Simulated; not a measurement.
No93+, configuration [He] 2s1.5 2p5.5 (fractional occupations, a model configuration).

Calculated with a radial shooting solver on a logarithmic mesh with Libxc functionals: Dirac Kohn-Sham, BP86, spin-unpolarised, spherical densities, finite nucleus; open shells fill j = l - 1/2 first; Fermi nuclear charge, rms radius 5.9 fm (estimated from 0.836 A^(1/3) + 0.57 fm).

Energy parts (hartree):
part                       energy
total                 -21968.8803
kinetic                31140.3750
electron-nucleus      -53976.9994
Hartree                 1071.5864
exchange-correlation    -203.8423

Orbitals (lengths in bohr, moments of r in powers of bohr; <r^-3> diverges for s and p1/2):
| orbital | occ. | eigenvalue (hartree) | <r^-3> | <1/r> | <r^2> | small-component weight |
|---|---|---|---|---|---|---|
| 1s1/2 | 2 | -5905.694 | - | 149.6 | 0.0001923 | 1.63e-01 |
| 2s1/2 | 1.5 | -1449.410 | - | 39.52 | 0.002695 | 4.04e-02 |
| 2p1/2 | 2 | -1425.195 | - | 39.57 | 0.001791 | 4.05e-02 |
| 2p3/2 | 3.5 | -1176.868 | 54340 | 26.24 | 0.002862 | 3.30e-02 |

The highest occupied level is 2p3/2 at -32024 eV. The electron density at the nucleus is 1.322e+07 e/bohr^3.

Time and hardware: the run behind this needed 0.06 s of wall time on one thread (processor not recorded).
